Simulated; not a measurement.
## Four-centre ligand exchange

Start structure (SiNH$_{6}$OF, singlet), relaxed at PBE0-D4/def2-TZVP:

```xyz
10
angstrom
Si -0.6687 0.3749 -0.6950
N 0.0844 -1.0651 -0.0229
H -0.8786 0.2948 -2.1585
H -1.9630 0.4694 0.0259
O 0.3334 1.6370 -0.4524
H 0.8468 -0.3584 1.2648
F 1.2346 0.2628 1.8975
H -0.5512 -1.7828 0.3003
H 0.8123 -1.4976 -0.5780
H 0.7499 1.6650 0.4188
```

The step: SiNH₅O ([NH2][SiH2][OH]) + HF → SiH₃OF ([OH][SiH2][F]) + NH₃; bonds formed: Si1–F7, N2–H6; bonds broken: Si1–N2, H6–F7. Program: an electronic-structure code. Basis: def2-TZVPP and def2-QZVPP. Cores are frozen in the correlated methods. Extrapolation: Hartree–Fock as exp(−7.88 √X), correlation as X^−2.97. Energies below are by CCSD(T) at an estimated basis limit (MP2 extrapolated from triple and quadruple zeta, plus CCSD(T) − MP2 in triple zeta).

Task: What are the electronic barrier and the energy of the step, from the start structure to the end structure? (To be estimated.)

Result: Computed: Barrier 0.682 eV; step energy -0.591 eV (downhill); reverse barrier, their difference, 1.273 eV. Barrier and step energy count from the start structure, the reverse barrier from the end structure.

The saddle point: One imaginary mode of 444i cm⁻¹.
```
  pair  start (Å)  saddle (Å)  end (Å)
Si1–F7       3.22        2.22     1.61
 N2–H6       1.65        1.13     1.01
Si1–N2       1.76        1.86     2.71
 H6–F7       0.97        1.32     2.92
```

Zero-point energy (harmonic, PBE0-D4): ZPE is 1.948 eV at the start and 1.932 eV at the saddle, so the barrier goes from 0.682 to 0.665 eV.

First-order rate constant out of the start structure at 298 K by transition-state theory, with harmonic vibrational free energies alone and no tunnelling: ΔA‡ = 0.702 eV, so k = (kB T/h) exp(−ΔA‡/kB T) ≈ 10^1 s⁻¹ (an order of magnitude at best: rotation, the number of equivalent paths and anharmonicity are left out).

No T1 diagnostic of these runs exceeds 0.013.

Steps of this kind, hydrogen fluoride cutting a network bond, underlie vapour etching and the fluorination step of atomic layer etching.

Labels in which every atom is bracketed show which atoms are joined, not bond orders.

For scale, one of the runs: CCSD(T)/def2-TZVPP, 219 basis functions, launched by `dft run in.yaml --threads 4 --pin off --events-out ev --progress --plain --max-ram 9574MiB`. The run took 100 s on 4 CPU threads of an Intel Xeon (shared host), with 3.5 GiB of host memory at its peak.
